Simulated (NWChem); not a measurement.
```csv
,SMILES,formula,geometry optimised at
A,[NH2][InH][CH3],CH6InN,PBE0/def2-SVP
B,CO[Te]O,CH4O2Te,PBE0/def2-SVP
C,C[O][Zn][OH],CH4O2Zn,PBE0/def2-SVP
D,CBN,CH6BN,PBE0/def2-SVP
```

Q: Rank by lowest singlet excitation energy, lowest first, as NWChem gives it at PBE/def2-SVPD, TDA; def2 core potentials past Kr. Flexible species stand in one conformer each, which need not be the lowest.

A: B (2.90 eV), C (4.12 eV), A (4.76 eV), D (6.99 eV)
